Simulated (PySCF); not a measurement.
Calculation: PBE-D3(BJ)/def2-TZVP in PySCF 2.14.0.

```python
import json, numpy as np
from pyscf import gto, dft
from fastk import lowrank_exchange
atoms = """
S      2.137168     0.287633    -0.044163
C      0.430792    -0.158951     0.042522
C     -0.558778     0.720592    -0.177109
S     -2.287898     0.422146    -0.125794
H      2.618017    -0.939087     0.252054
H      0.222780    -1.201395     0.287313
H     -0.341546     1.763533    -0.421910
H     -2.220537    -0.894471     0.187087
"""
def scf(charge, spin, dm0=None):
    mol = gto.M(atom=atoms, basis='def2-tzvp', ecp={}, charge=charge, spin=spin, verbose=4, max_memory=5040)
    mf = dft.KS(mol, xc='pbe').density_fit(auxbasis="def2-universal-jkfit")
    mf.disp = 'd3bj'
    mf.grids.level = 3
    mf.conv_tol = 1e-8
    mf.max_cycle = 60
    mf.kernel(dm0)
    if not mf.converged:
        mf = mf.newton().run(mf.mo_coeff, mf.mo_occ).undo_soscf()
    return mf
mf = scf(0, 0)
lowrank_exchange(mf)  # same exchange matrices as the stock routine, built faster for response steps
e, occ = np.ravel(mf.mo_energy), np.ravel(mf.mo_occ)
ev = 27.211386245988
occupied, empty = np.sort(e[occ > 0]) * ev, np.sort(e[occ == 0]) * ev
print("highest occupied levels (eV):", np.round(occupied[-6:], 3))
print("lowest empty levels (eV):", np.round(empty[:6], 3))
res = dict(converged=bool(mf.converged), energy=mf.e_tot, dispersion=float(mf.get_dispersion()) if mf.do_disp() else 0.0, nlc=bool(mf.do_nlc()), nao=mf.mol.nao, cycles=mf.cycles,
           occupied=occupied[-8:].tolist(), empty=empty[:8].tolist(), dipole=mf.dip_moment().tolist(), s2=float(mf.spin_square()[0]),
           mulliken=mf.mulliken_pop(verbose=3)[1].tolist(), meta_lowdin=mf.mulliken_meta(verbose=3)[1].tolist())
mf.grids = dft.gen_grid.Grids(mf.mol).set(level=1).build()  # coarser grid for the response steps
for singlet, n in ((True, 6), (False, 3)):
    td = mf.TDA(); td.singlet = singlet; td.nstates = n; td.conv_tol = 1e-4; td.kernel(); td.analyze(verbose=3)
    res["singlets" if singlet else "triplets"] = dict(e=(td.e * ev).tolist(), converged=np.ravel(td.converged).tolist(), f=td.oscillator_strength().tolist() if singlet else None)
dm = mf.make_rdm1()
res["vertical"] = []
for charge, spin in [(1, 1)]:
    ion = scf(charge, spin, np.array([dm / 2, dm / 2]) if dm.ndim == 2 else dm.sum(0))
    res["vertical"].append(dict(charge=charge, spin=spin, energy=ion.e_tot, converged=bool(ion.converged), s2=float(ion.spin_square()[0]), homo=float(np.ravel(ion.mo_energy)[np.ravel(ion.mo_occ) > 0].max() * ev)))
json.dump(res, open("result.json", "w"))
```

Output (fastk is a local helper that only speeds up exchange builds; the second block of atomic charges is the meta-Löwdin one):

```
nuclear repulsion = 182.651719356768
number of shells = 64
number of NR pGTOs = 250
number of NR cGTOs = 160
basis = def2-tzvp
ecp = {}

******** <class 'pyscf.df.df_jk.DFRKS'> ********
method = DFRKS
initial guess = minao
damping factor = 0
level_shift factor = 0
DIIS = <class 'pyscf.scf.diis.CDIIS'>
diis_start_cycle = 1
diis_space = 8
diis_damp = 0
SCF conv_tol = 1e-08
SCF conv_tol_grad = None
SCF max_cycles = 60
direct_scf = False
XC library pyscf.dft.libxc version 7.1.2
    S. Lehtola, C. Steigemann, M. J. T. Oliveira, and M. A. L. Marques,  SoftwareX 7, 1–5 (2018)
XC functionals = pbe
    J. P. Perdew, K. Burke, and M. Ernzerhof,  Phys. Rev. Lett. 77, 3865 (1996)
    J. P. Perdew, K. Burke, and M. Ernzerhof,  Phys. Rev. Lett. 78, 1396 (1997)
    J. P. Perdew, K. Burke, and M. Ernzerhof,  Phys. Rev. Lett. 77, 3865 (1996)
    J. P. Perdew, K. Burke, and M. Ernzerhof,  Phys. Rev. Lett. 78, 1396 (1997)
radial grids:
    Treutler-Ahlrichs [JCP 102, 346 (1995); DOI:10.1063/1.469408] (M4) radial grids

becke partition: Becke, JCP 88, 2547 (1988); DOI:10.1063/1.454033
grids dens level: 3
symmetrized grids: False
small_rho_cutoff = 0
Initial guess from minao.
tot grids = 105232
Calc dispersion correction with DFTD3.
Parameters: xc=pbe, version=d3bj, atm=False
init E= -874.87355355402
  HOMO = -0.232689259696059  LUMO = -0.0903874926368822  gap/eV = 3.87223
cycle= 1 E= -874.552758543606  delta_E= 0.321  |g|= 0.355  |ddm|= 2.32
  HOMO = -0.124576329161382  LUMO = -0.0152718751660469  gap/eV = 2.97433
cycle= 2 E= -874.495359485667  delta_E= 0.0574  |g|= 0.562  |ddm|= 0.892
  HOMO = -0.174438282689888  LUMO = -0.042514747386972  gap/eV = 3.58982
cycle= 3 E= -874.583531134589  delta_E= -0.0882  |g|= 0.126  |ddm|= 0.568
  HOMO = -0.180372511748743  LUMO = -0.0387531618895425  gap/eV = 3.85366
cycle= 4 E= -874.58800556688  delta_E= -0.00447  |g|= 0.0419  |ddm|= 0.14
  HOMO = -0.178568076011661  LUMO = -0.0386562953134072  gap/eV = 3.80719
cycle= 5 E= -874.588311468267  delta_E= -0.000306  |g|= 0.0168  |ddm|= 0.0448
  HOMO = -0.178545731856889  LUMO = -0.03874978301485  gap/eV = 3.80404
cycle= 6 E= -874.588377558676  delta_E= -6.61e-05  |g|= 0.00686  |ddm|= 0.0185
  HOMO = -0.178610628880058  LUMO = -0.0387092200923876  gap/eV = 3.80691
cycle= 7 E= -874.588389550813  delta_E= -1.2e-05  |g|= 0.00192  |ddm|= 0.00726
  HOMO = -0.178599782768554  LUMO = -0.0387386618101546  gap/eV = 3.80581
cycle= 8 E= -874.588390685764  delta_E= -1.13e-06  |g|= 0.000236  |ddm|= 0.00228
  HOMO = -0.178591760643727  LUMO = -0.0387309589451858  gap/eV = 3.80581
cycle= 9 E= -874.588390700268  delta_E= -1.45e-08  |g|= 6.62e-05  |ddm|= 0.00032
  HOMO = -0.178592083784618  LUMO = -0.0387313107031357  gap/eV = 3.80581
cycle= 10 E= -874.588390701331  delta_E= -1.06e-09  |g|= 2.71e-05  |ddm|= 9.59e-05
  HOMO = -0.178593289511028  LUMO = -0.0387315286699947  gap/eV = 3.80583
Extra cycle  E= -874.588390700944  delta_E= 3.87e-10  |g|= 4.32e-05  |ddm|= 8.04e-05
converged SCF energy = -874.588390700944
highest occupied levels (eV): [-9.785 -8.847 -8.534 -8.263 -6.844 -4.86 ]
lowest empty levels (eV): [-1.054 -0.937 -0.598  0.03   0.938  1.644]
Calc dispersion correction with DFTD3.
Parameters: xc=pbe, version=d3bj, atm=False
Dipole moment(X, Y, Z, Debye):  0.28893, -1.52760,  0.36540
 ** Mulliken atomic charges  **
charge of    0S =     -0.14762
charge of    1C =     -0.13746
charge of    2C =     -0.09666
charge of    3S =     -0.15057
charge of    4H =      0.14834
charge of    5H =      0.11838
charge of    6H =      0.12615
charge of    7H =      0.13943
 ** Mulliken atomic charges  **
charge of    0S =     -0.00300
charge of    1C =     -0.24027
charge of    2C =     -0.23853
charge of    3S =      0.01108
charge of    4H =      0.10715
charge of    5H =      0.12738
charge of    6H =      0.13788
charge of    7H =      0.09831
tot grids = 32880

******** <class 'pyscf.tdscf.rks.TDA'> for <class 'pyscf.df.df_jk.DFRKS'> ********
nstates = 6 singlet
deg_eia_thresh = 1.000e-03
wfnsym = None
conv_tol = 0.0001
eigh lindep = 1e-12
eigh level_shift = 0
eigh max_cycle = 100

Excitation energies (eV)
[4.00956117 4.36234121 5.08689376 5.16473015 5.87074817 5.99437765]

** Singlet excitation energies and oscillator strengths **
Excited State   1:      4.00956 eV    309.22 nm  f=0.0000
Excited State   2:      4.36234 eV    284.21 nm  f=0.0000
Excited State   3:      5.08689 eV    243.73 nm  f=0.0000
Excited State   4:      5.16473 eV    240.06 nm  f=0.4763
Excited State   5:      5.87075 eV    211.19 nm  f=0.0017
Excited State   6:      5.99438 eV    206.83 nm  f=0.0001

******** <class 'pyscf.tdscf.rks.TDA'> for <class 'pyscf.df.df_jk.DFRKS'> ********
nstates = 3 triplet
deg_eia_thresh = 1.000e-03
wfnsym = None
conv_tol = 0.0001
eigh lindep = 1e-12
eigh level_shift = 0
eigh max_cycle = 100

Excitation energies (eV)
[3.25505066 3.76602811 4.0672041 ]

** Triplet excitation energies and oscillator strengths **
Excited State   1:      3.25505 eV    380.90 nm  f=0.0000
Excited State   2:      3.76603 eV    329.22 nm  f=0.0000
Excited State   3:      4.06720 eV    304.84 nm  f=0.0000

nuclear repulsion = 182.651719356768
number of shells = 64
number of NR pGTOs = 250
number of NR cGTOs = 160
basis = def2-tzvp
ecp = {}

******** <class 'pyscf.df.df_jk.DFUKS'> ********
method = DFUKS
initial guess = minao
damping factor = 0
level_shift factor = 0
DIIS = <class 'pyscf.scf.diis.CDIIS'>
diis_start_cycle = 1
diis_space = 8
diis_damp = 0
SCF conv_tol = 1e-08
SCF conv_tol_grad = None
SCF max_cycles = 60
direct_scf = False
number electrons alpha = 24  beta = 23
XC library pyscf.dft.libxc version 7.1.2
    S. Lehtola, C. Steigemann, M. J. T. Oliveira, and M. A. L. Marques,  SoftwareX 7, 1–5 (2018)
XC functionals = pbe
    J. P. Perdew, K. Burke, and M. Ernzerhof,  Phys. Rev. Lett. 77, 3865 (1996)
    J. P. Perdew, K. Burke, and M. Ernzerhof,  Phys. Rev. Lett. 78, 1396 (1997)
    J. P. Perdew, K. Burke, and M. Ernzerhof,  Phys. Rev. Lett. 77, 3865 (1996)
    J. P. Perdew, K. Burke, and M. Ernzerhof,  Phys. Rev. Lett. 78, 1396 (1997)
radial grids:
    Treutler-Ahlrichs [JCP 102, 346 (1995); DOI:10.1063/1.469408] (M4) radial grids

becke partition: Becke, JCP 88, 2547 (1988); DOI:10.1063/1.454033
grids dens level: 3
symmetrized grids: False
small_rho_cutoff = 0
tot grids = 105232
Calc dispersion correction with DFTD3.
Parameters: xc=pbe, version=d3bj, atm=False
init E= -874.588390700944
  alpha nocc = 24  HOMO = -0.17859219997251  LUMO = -0.0387318096796807
  beta  nocc = 23  HOMO = -0.251494500319609  LUMO = -0.178592199972513

WARN: HOMO -0.17859219997251 >= LUMO -0.178592199972513

cycle= 1 E= -874.281925314278  delta_E= 0.306  |g|= 0.178  |ddm|= 0.614
  alpha nocc = 24  HOMO = -0.458030811071609  LUMO = -0.300553109857745
  beta  nocc = 23  HOMO = -0.504894722113104  LUMO = -0.43481761152951
  HOMO = -0.458030811072  LUMO = -0.43481761153  gap/eV = 0.63166
cycle= 2 E= -874.265836001211  delta_E= 0.0161  |g|= 0.265  |ddm|= 0.518
  alpha nocc = 24  HOMO = -0.421800094110491  LUMO = -0.249043188691136
  beta  nocc = 23  HOMO = -0.474024728811578  LUMO = -0.397586300675599
  HOMO = -0.42180009411  LUMO = -0.397586300676  gap/eV = 0.65889
cycle= 3 E= -874.298590691804  delta_E= -0.0328  |g|= 0.11  |ddm|= 0.234
  alpha nocc = 24  HOMO = -0.41641007286939  LUMO = -0.25193466695954
  beta  nocc = 23  HOMO = -0.464117089992765  LUMO = -0.391409244879064
  HOMO = -0.416410072869  LUMO = -0.391409244879  gap/eV = 0.68031
cycle= 4 E= -874.305238950072  delta_E= -0.00665  |g|= 0.0232  |ddm|= 0.0978
  alpha nocc = 24  HOMO = -0.413956079982619  LUMO = -0.247827266858558
  beta  nocc = 23  HOMO = -0.46173965649756  LUMO = -0.388061444842403
  HOMO = -0.413956079983  LUMO = -0.388061444842  gap/eV = 0.70463
cycle= 5 E= -874.30546772872  delta_E= -0.000229  |g|= 0.00983  |ddm|= 0.0251
  alpha nocc = 24  HOMO = -0.413827135023933  LUMO = -0.247443713769428
  beta  nocc = 23  HOMO = -0.461317134539971  LUMO = -0.387697679839071
  HOMO = -0.413827135024  LUMO = -0.387697679839  gap/eV = 0.71102
cycle= 6 E= -874.305500097185  delta_E= -3.24e-05  |g|= 0.00729  |ddm|= 0.0184
  alpha nocc = 24  HOMO = -0.413881893722717  LUMO = -0.24750340092772
  beta  nocc = 23  HOMO = -0.461198316334873  LUMO = -0.387617354455895
  HOMO = -0.413881893723  LUMO = -0.387617354456  gap/eV = 0.71469
cycle= 7 E= -874.305541042497  delta_E= -4.09e-05  |g|= 0.00226  |ddm|= 0.0106
  alpha nocc = 24  HOMO = -0.413993468505979  LUMO = -0.247532911520303
  beta  nocc = 23  HOMO = -0.461231909725221  LUMO = -0.387621527368683
  HOMO = -0.413993468506  LUMO = -0.387621527369  gap/eV = 0.71762
cycle= 8 E= -874.305544346964  delta_E= -3.3e-06  |g|= 0.000794  |ddm|= 0.0028
  alpha nocc = 24  HOMO = -0.414015840634871  LUMO = -0.247547635036593
  beta  nocc = 23  HOMO = -0.46124042944647  LUMO = -0.387623709518866
  HOMO = -0.414015840635  LUMO = -0.387623709519  gap/eV = 0.71817
cycle= 9 E= -874.305544642863  delta_E= -2.96e-07  |g|= 0.000294  |ddm|= 0.000693
  alpha nocc = 24  HOMO = -0.414035568029188  LUMO = -0.247563476239626
  beta  nocc = 23  HOMO = -0.461249832202949  LUMO = -0.387628043372626
  HOMO = -0.414035568029  LUMO = -0.387628043373  gap/eV = 0.71859
cycle= 10 E= -874.305544686812  delta_E= -4.39e-08  |g|= 7.96e-05  |ddm|= 0.00024
  alpha nocc = 24  HOMO = -0.414031326838376  LUMO = -0.247558731267697
  beta  nocc = 23  HOMO = -0.46124045546301  LUMO = -0.387620697372888
  HOMO = -0.414031326838  LUMO = -0.387620697373  gap/eV = 0.71867
cycle= 11 E= -874.305544690657  delta_E= -3.85e-09  |g|= 1.41e-05  |ddm|= 7.59e-05
  alpha nocc = 24  HOMO = -0.4140301403785  LUMO = -0.247556638686973
  beta  nocc = 23  HOMO = -0.461240599045347  LUMO = -0.38761979183662
  HOMO = -0.414030140379  LUMO = -0.387619791837  gap/eV = 0.71866
Extra cycle  E= -874.305544690396  delta_E= 2.61e-10  |g|= 2.59e-05  |ddm|= 2.82e-05
converged SCF energy = -874.305544690396  <S^2> = 0.75242071  2S+1 = 2.0024192
```

Cost: roughly 80 core-seconds.
